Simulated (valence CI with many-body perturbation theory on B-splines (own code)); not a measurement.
The numbers below are computed, except where a source is named.
# Hyperfine factors and g values of Cm63+

Level of theory: valence CI with perturbative core correlation (CI+MBPT): five valence electrons over a frozen Dirac-Fock core [Ar] 3d10, radial functions for each j: 11 s, 11 p, 10 d, 8 f, 5 g, 2 h, with the one-electron correlation potential Σ1, the two-electron term Σ2, the three-electron term Σ3, Breit, model QED; selected CI, second order for the rest, scaled by the run's own slope (own B-spline code, finite nucleus).

The last digits are not significant, and no measured levels were compared; by estimate large intervals hold to a few tenths of a per cent, small ones and those within an open d or f shell to about a per cent. Among the levels kept, up to 2000 cm⁻¹ of a level comes from second order outside the variational space, and about a tenth of that is noise between levels of different J, which matters for small intervals.

A/g_I is the dipole constant over the nuclear g factor μ/I (μ in nuclear magnetons, uniformly magnetised nucleus), B/Q the quadrupole constant per barn. Both hold the static response of the core; the bare values leave it out. Large factors of s and p1/2 electrons are usually good to 5 to 10 %; those of open d and f shells near neutrality can be off by tens of per cent, and small factors of p3/2, d and f electrons come from cancelling terms and can be off by a factor of two or in sign, in half-filled shells by more. B is blank for J = 1/2, where it vanishes, and for nearly pure S terms. Energies count from the lowest level.

Levels are named by their leading jj configuration (3d3/2^4 stands for four electrons in 3d with j = 3/2), which in mixed levels can hold well under half, so a name can repeat and another be missing. Letters in brackets count levels of one name in rising energy.

| Level | E (Ry) | g | A/g_I (MHz) | A/g_I bare | B/Q (MHz/b) | B/Q bare |
| --- | --- | --- | --- | --- | --- | --- |
| (4s^2 4p1/2^2 4p3/2) J=3/2 | 0.000 | 1.335 | 161000 | 155000 | 347000 | 339000 |
| (4s^2 4p1/2^2 4d3/2) J=3/2 | 17.298 | 0.783 | 84700 | 85300 | 63800 | 63300 |
| (4s^2 4p1/2^2 4d5/2) J=5/2 | 23.882 | 1.195 | 33600 | 34200 | 50600 | 50000 |
| (4s^2 4p1/2 4p3/2^2) J=3/2 | 28.083 | 1.458 | -308000 | -303000 | 18200 | 17800 |
| (4s^2 4p1/2 4p3/2^2) J=5/2 | 28.639 | 1.190 | 635000 | 618000 | -360 | -316 |
| (4s^2 4p1/2 4p3/2^2) J=1/2 | 29.380 | 0.651 | 2520000 | 2460000 |  |  |
| (4s 4p1/2^2 4p3/2^2) J=5/2 | 39.973 | 1.462 | 1480000 | 1440000 | 51800 | 50600 |
| (4s 4p1/2^2 4p3/2^2) J=1/2 | 41.615 | 2.029 | 6660000 | 6480000 |  |  |
| (4s 4p1/2^2 4p3/2^2) J=3/2 | 41.755 | 1.177 | -1100000 | -1080000 | -36100 | -35300 |
| (4s^2 4p1/2^2 4f5/2) J=5/2 | 42.748 | 0.846 | 14200 | 16000 | 6750 | 4990 |
| (4s^2 4p1/2^2 4f7/2) J=7/2 | 44.768 | 1.136 | 11000 | 12200 | -154 | -2950 |
| (4s^2 4p1/2 4p3/2 4d3/2) J=5/2 [a] | 45.255 | 0.959 | 475000 | 463000 | -33700 | -32400 |
| (4s^2 4p1/2 4p3/2 4d3/2) J=3/2 [a] | 45.353 | 0.894 | 444000 | 434000 | -208000 | -203000 |
| (4s^2 4p1/2 4p3/2 4d3/2) J=1/2 [a] | 45.355 | 0.190 | 1070000 | 1050000 |  |  |
| (4s^2 4p1/2 4p3/2 4d3/2) J=7/2 | 45.851 | 1.016 | 465000 | 454000 | 397000 | 389000 |
| (4s^2 4p1/2 4p3/2 4d3/2) J=5/2 [b] | 47.431 | 1.148 | -70200 | -68400 | 370000 | 362000 |
| (4s^2 4p1/2 4p3/2 4d3/2) J=3/2 [b] | 47.675 | 1.190 | 32100 | 30600 | 28900 | 27700 |
| (4s^2 4p1/2 4p3/2 4d3/2) J=1/2 [b] | 47.755 | 1.683 | 1010000 | 977000 |  |  |
| (4s^2 4p1/2 4p3/2 4d5/2) J=7/2 [a] | 51.024 | 1.306 | -190000 | -185000 | 381000 | 372000 |
| (4s^2 4p1/2 4p3/2 4d5/2) J=9/2 | 51.669 | 1.180 | 352000 | 343000 | 392000 | 383000 |
| (4s^2 4p1/2 4p3/2 4d5/2) J=3/2 [a] | 51.770 | 1.330 | -441000 | -429000 | -138000 | -135000 |
| (4s^2 4p1/2 4p3/2 4d5/2) J=5/2 [a] | 51.976 | 1.111 | 506000 | 495000 | -255000 | -248000 |
| (4s^2 4p1/2 4p3/2 4d5/2) J=5/2 [b] | 52.995 | 1.289 | -216000 | -211000 | 1930 | 2240 |
| (4s^2 4p1/2 4p3/2 4d5/2) J=7/2 [b] | 53.155 | 1.132 | 419000 | 409000 | -22100 | -21100 |
| (4s^2 4p1/2 4p3/2 4d5/2) J=3/2 [b] | 53.431 | 0.935 | 785000 | 768000 | 35600 | 34900 |
| (4s^2 4p1/2 4p3/2 4d5/2) J=1/2 | 53.578 | 1.214 | -836000 | -810000 |  |  |
| (4s 4p1/2^2 4p3/2 4d3/2) J=5/2 [a] | 57.042 | 1.248 | 1120000 | 1100000 | 115000 | 112000 |
| (4s 4p1/2^2 4p3/2 4d3/2) J=3/2 [a] | 57.106 | 1.258 | 599000 | 583000 | 2490 | 1880 |
| (4s 4p1/2^2 4p3/2 4d3/2) J=1/2 [a] | 57.141 | 2.321 | 3620000 | 3530000 |  |  |
| (4s^2 4p3/2^3) J=3/2 | 57.560 | 1.312 | 160000 | 154000 | -364000 | -355000 |
| (4s 4p1/2^2 4p3/2 4d3/2) J=7/2 | 57.622 | 1.229 | 1080000 | 1050000 | 387000 | 379000 |
| (4s 4p1/2^2 4p3/2 4d3/2) J=3/2 [b] | 58.613 | 1.005 | 529000 | 516000 | -189000 | -184000 |
| (4s 4p1/2^2 4p3/2 4d3/2) J=5/2 [b] | 59.176 | 0.924 | -478000 | -465000 | 239000 | 234000 |
| (4s 4p1/2^2 4p3/2 4d3/2) J=1/2 [b] | 59.227 | 0.543 | 1100000 | 1070000 |  |  |
| (4s 4p1/2^2 4p3/2 4d5/2) J=9/2 | 62.690 | 1.337 | 835000 | 814000 | 394000 | 385000 |
| (4s^2 4p1/2 4d3/2^2) J=5/2 | 62.987 | 0.758 | 545000 | 534000 | 27200 | 26600 |
| (4s 4p1/2^2 4p3/2 4d5/2) J=5/2 [a] | 63.705 | 1.369 | 1320000 | 1280000 | -199000 | -195000 |
| (4s 4p1/2^2 4p3/2 4d5/2) J=7/2 [a] | 64.228 | 1.257 | 435000 | 424000 | 215000 | 210000 |
| (4s 4p1/2^2 4p3/2 4d5/2) J=3/2 [a] | 64.346 | 1.117 | -781000 | -759000 | -192000 | -187000 |
| (4s^2 4p1/2 4d3/2^2) J=1/2 | 64.934 | 0.642 | 2510000 | 2450000 |  |  |

A run of the calculation behind this took 5.5 min of wall time on one thread of Arm Neoverse V1. The host was shared with other jobs, which can slow a run.
